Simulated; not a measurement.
Program: an electronic-structure code. Geometries: PBE0-D4/def2-TZVP. ΔE: electronic, gas phase. CCSD(T)/CBS adds triple-zeta CCSD(T) − MP2 to the extrapolated MP2 energy (def2 sets, frozen cores). This one scheme is used for every species. DFT in def2-TZVPP. For Ga outer-core shells are correlated without core-valence functions, which leaves a few kJ/mol of doubt a bond. Scalar relativity is left out up to krypton. One conformer a species, not always the lowest.

`C[O][Ga]([F])[Cl]` + NH₃ → `C[O][Ga]([NH2])[Cl]` + H–F  (ligand exchange at a Ga–F bond)

`C[O][Ga]([F])[Cl]`:

Z-matrix (Å, degrees):
```
C
O 1 1.416
H 1 1.094 2 109.1
H 1 1.094 2 109.1 3 -118.4
H 1 1.095 2 113.2 3 120.8
Ga 2 1.755 1 122.4 3 -121.0
Cl 6 2.103 2 122.4 1 -180.0
F 6 1.744 2 118.4 1 0.0
```

NH₃:

Cartesian coordinates in Å:
```
N 0.210 0.168 -0.085
H -0.151 0.447 0.819
H -0.569 0.181 -0.733
H 0.510 -0.796 -0.001
```

`C[O][Ga]([NH2])[Cl]`:

Z-matrix (Å, degrees):
```
C
O 1 1.408
H 1 1.096 2 113.2
H 1 1.095 2 109.6 3 -120.7
H 1 1.095 2 109.6 3 120.7
Ga 2 1.767 1 124.2 3 -0.5
Cl 6 2.139 2 118.5 1 0.2
N 6 1.798 2 120.5 1 -176.6
H 8 1.006 6 121.0 2 -15.6
H 8 1.005 6 121.0 2 -167.4
```

H–F:

Z-matrix (Å, degrees):
```
F
H 1 0.920
```

CCSD(T)/CBS gives +27.2 kJ/mol.

Problem. Another level gave +41.2 kJ/mol. Which?
A. HF/def2-TZVPP
B. r2SCAN-D4/def2-TZVPP
C. CCSD/def2-TZVPP
D. MP2/def2-TZVPP

Solution. B. r2SCAN-D4 41.2, CCSD/def2-TZVPP 35.2, HF/def2-TZVPP 49.1, MP2/def2-TZVPP 30.6 kJ/mol.

Largest T1 diagnostic among the species: 0.014.

In def2-TZVPP, CCSD(T) changes the Hartree–Fock value by −15.0 kJ/mol (the triples alone add −1.0 kJ/mol) and MP2 changes it by −18.4 kJ/mol. From PBE to PBE0 (25 % exact exchange), in def2-TZVPP and without D4, ΔE moves by −4.0 kJ/mol.

CCSD(T)/CBS has its own doubt, a few kJ/mol and more with outer-core shells, so smaller differences from it don't rank the levels.

Wall-clock times of runs on species here (2 to 10 atoms): PBE0-D4/def2-TZVPP single point (4 runs), 0.15 to 7.5 s each on 2 to 4 threads; r2SCAN-D4/def2-TZVPP single point (4 runs), 0.5 to 8.5 s each on 2 to 4 threads; PBE0-D4/def2-TZVP vibrational analysis (3 runs), 1.2 s to 2.6 min each on 2 to 4 threads; PBE0-D4/def2-TZVP relaxation (4 runs), 0.76 to 33 s each on 2 to 4 threads, plus one NVIDIA H100 GPU for one of the runs. They ran on AMD EPYC 7R13 or Arm Neoverse V1 (where recorded). Some hosts and some GPUs were shared, and the program was a development build.
